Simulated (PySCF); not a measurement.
Structure with atom numbers: `[CH2:1]=[CH:2][GeH2:3][CH:4]=[O:5]`. Hydrogens are named by the atom that carries them. Ha(C1) is cis to Ge3; Hb(C1) is trans to Ge3.

Geometry: PBE0-D3(BJ)/def2-SVP; GIAO absolute shieldings from PySCF 2.14, gas phase, non-relativistic, averaged over equivalent atoms.

At BHandHLYP/pcSseg-2 (291 basis functions, 40 s wall time on 1 thread of an Arm Neoverse V1, shared host):
```csv
atoms,σ (ppm)
C4,-61.3
C1,34.8
C2,41.5
Ge3,1529.5
O5,-566.8
H(C4),19.51
Hb(C1),24.98
H(C2),25.16
Ha(C1),25.17
H(Ge3),27.11
```

What do these become at mPW1PW91/pcSseg-2?

Results:


| atoms | σ at mPW1PW91/pcSseg-2 | change |
| --- | --- | --- |
| C4 | -62.4 | -1.1 |
| C1 | 34.4 | -0.4 |
| C2 | 40.9 | -0.6 |
| Ge3 | 1495.6 | -33.9 |
| O5 | -556.5 | +10.3 |
| H(C4) | 19.02 | -0.49 |
| Hb(C1) | 24.76 | -0.22 |
| H(C2) | 24.90 | -0.26 |
| Ha(C1) | 24.96 | -0.21 |
| H(Ge3) | 26.81 | -0.30 |

The largest change is at Ge3 (germanium bonded to 2 C, 2 H). Cost: 291 basis functions, 40 s wall time on 1 thread of an Arm Neoverse V1, shared host. The order of the carbon signals is the same at both levels.

Relativistic effects, spin–orbit coupling among them, are left out; they matter for Ge and for the light atoms bonded to it.
